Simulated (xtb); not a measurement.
H6BP, charge -1, doublet, geometry from GFN2-xTB (a state made from the parent by changing its charge; the spin is typed, not shown lowest); GFN2-xTB in xtb.

The xtb input:
```
$ xtb mol.xyz --gfn 2 --chrg -1 --uhf 1 --grad --json

# file mol.xyz
8

B      0.35909216     1.09257942     0.70970848
H      1.49703076     1.00453310     1.10338850
H      0.22457171     2.01491813    -0.05794338
H     -0.42616556     1.12852138     1.62641707
P     -0.08671258    -0.51571334    -0.30530131
H      0.26564299    -0.11885667    -1.73906866
H     -1.41769812    -0.31239072    -0.67780275
H     -0.63815387    -1.44392229     0.77598649
```

What the program printed (banner, timings and long lists left out):

```
   ID    Z sym.   atoms
    1    5 B      1
    2    1 H      2-4, 6-8
    3   15 P      5

           -------------------------------------------------
          |                Calculation Setup                |
           -------------------------------------------------

           -------------------------------------------------
          |                 G F N 2 - x T B                 |
           -------------------------------------------------

          ...................................................
          :                      SETUP                      :
          :.................................................:
          :  # basis functions                  20          :
          :  # atomic orbitals                  19          :
          :  # shells                           11          :
          :  # electrons                        15          :
          :  max. iterations                   250          :
          :  Hamiltonian                  GFN2-xTB          :
          :  restarted?                      false          :
          :  GBSA solvation                  false          :
          :  PC potential                    false          :
          :  electronic temp.          300.0000000     K    :
          :  accuracy                    1.0000000          :
          :  -> integral cutoff          0.2500000E+02      :
          :  -> integral neglect         0.1000000E-07      :
          :  -> SCF convergence          0.1000000E-05 Eh   :
          :  -> wf. convergence          0.1000000E-03 e    :
          :  Broyden damping             0.4000000          :
          :  net charge                         -1          :
          :  unpaired electrons                  1          :
          ...................................................

 iter      E             dE          RMSdq      gap      omega  full diag
   1     -6.4721973 -0.647220E+01  0.102E+01    4.80       0.0  T
   2     -6.9122885 -0.440091E+00  0.900E+00    3.87       1.0  T
   3     -6.9876386 -0.753501E-01  0.457E+00    4.21       1.0  T
   4     -6.9638773  0.237613E-01  0.269E+00    4.15       1.0  T
   5     -6.9957399 -0.318626E-01  0.715E-01    4.25       1.0  T
   6     -6.9960893 -0.349352E-03  0.327E-01    4.27       1.0  T
   7     -6.9963244 -0.235115E-03  0.819E-02    4.25       1.0  T
   8     -6.9963256 -0.122238E-05  0.307E-02    4.25       1.2  T
   9     -6.9963255  0.103668E-06  0.108E-02    4.25       3.3  T
  10     -6.9963261 -0.612237E-06  0.482E-03    4.25       7.3  T
  11     -6.9963262 -0.924809E-07  0.638E-04    4.25      55.4  T
  12     -6.9963262  0.194737E-08  0.667E-04    4.25      53.0  T

   *** convergence criteria satisfied after 12 iterations ***

         :::::::::::::::::::::::::::::::::::::::::::::::::::::
         ::                     SUMMARY                     ::
         :::::::::::::::::::::::::::::::::::::::::::::::::::::
         :: total energy              -6.949947694009 Eh    ::
         :: gradient norm              0.000184646011 Eh/a0 ::
         :: HOMO-LUMO gap              4.252469238189 eV    ::
         ::.................................................::
         :: SCC energy                -6.996325514875 Eh    ::
         :: -> isotropic ES            0.136000982039 Eh    ::
         :: -> anisotropic ES          0.005378796728 Eh    ::
         :: -> anisotropic XC          0.003118701593 Eh    ::
         :: -> dispersion             -0.005087498814 Eh    ::
         :: repulsion energy           0.046377820866 Eh    ::
         :: add. restraining           0.000000000000 Eh    ::
         :: total charge              -1.000000000000 e     ::
         :::::::::::::::::::::::::::::::::::::::::::::::::::::

           -------------------------------------------------
          |                Property Printout                |
           -------------------------------------------------

    * Orbital Energies and Occupations

         #    Occupation            Energy/Eh            Energy/eV
      -------------------------------------------------------------
         1        2.0000           -0.4418879             -12.0244
         2        2.0000           -0.2934247              -7.9845
         3        2.0000           -0.2751688              -7.4877
         4        2.0000           -0.2559215              -6.9640
         5        2.0000           -0.2077101              -5.6521
         6        2.0000           -0.2068637              -5.6290
         7        2.0000           -0.1887856              -5.1371
         8        1.0000           -0.1145933              -3.1182 (HOMO)
         9                          0.0416820               1.1342 (LUMO)
        10                          0.1095623               2.9813
        11                          0.1410759               3.8389
        12                          0.1678516               4.5675
        13                          0.3473498               9.4519
        14                          0.4140705              11.2674
        15                          0.4733708              12.8811
        16                          0.4881703              13.2838
        17                          0.5749646              15.6456
        18                          0.9795447              26.6548
        19                          1.4213653              38.6773
      -------------------------------------------------------------
                  HL-Gap            0.1562754 Eh            4.2525 eV
             Fermi-level           -0.0940725 Eh           -2.5598 eV

     #   Z          covCN         q      C6AA      α(0)
     1   5 B        3.717     0.277    18.150     6.888
     2   1 H        0.923    -0.231    13.519     5.750
     3   1 H        0.923    -0.227    13.097     5.660
     4   1 H        0.923    -0.227    13.075     5.655
     5  15 P        3.844    -0.566   188.209    24.644
     6   1 H        0.959    -0.011     3.242     2.814
     7   1 H        0.977    -0.004     3.119     2.760
     8   1 H        0.959    -0.010     3.234     2.811

 Mol. C6AA /au·bohr⁶  :       1169.490053
 Mol. C8AA /au·bohr⁸  :      34330.498325
 Mol. α(0) /au        :         56.981322

Wiberg/Mayer (AO) data.
largest (>0.10) Wiberg bond orders for each atom

 ---------------------------------------------------------------------------
     #   Z sym  total        # sym  WBO       # sym  WBO       # sym  WBO
 ---------------------------------------------------------------------------
     1   5 B    3.535 --     2 H    0.897     3 H    0.889     4 H    0.889
                             5 P    0.784
     2   1 H    0.946 --     1 B    0.897
     3   1 H    0.948 --     1 B    0.889
     4   1 H    0.949 --     1 B    0.889
     5  15 P    3.646 --     7 H    0.954     8 H    0.882     6 H    0.881
                             1 B    0.784
     6   1 H    0.971 --     5 P    0.881
     7   1 H    1.000 --     5 P    0.954
     8   1 H    0.971 --     5 P    0.882
 ---------------------------------------------------------------------------

Topologies differ in total number of bonds
Writing topology from bond orders to xtbtopo.mol

molecular dipole:
                 x           y           z       tot (Debye)
 q only:       -0.270      -0.632      -0.432
   full:       -0.393      -0.493      -0.402       1.901
molecular quadrupole (traceless):
                xx          xy          yy          xz          yz          zz
 q only:        1.816      -1.443      -2.114      -0.860      -2.746       0.298
  q+dip:        2.630      -1.650      -3.294      -1.085      -4.049       0.664
   full:        2.807      -1.707      -2.855      -0.606      -3.186       0.048

           -------------------------------------------------
          | TOTAL ENERGY               -6.949947694009 Eh   |
          | GRADIENT NORM               0.000184646011 Eh/α |
          | HOMO-LUMO GAP               4.252469238189 eV   |
           -------------------------------------------------

normal termination of xtb
```
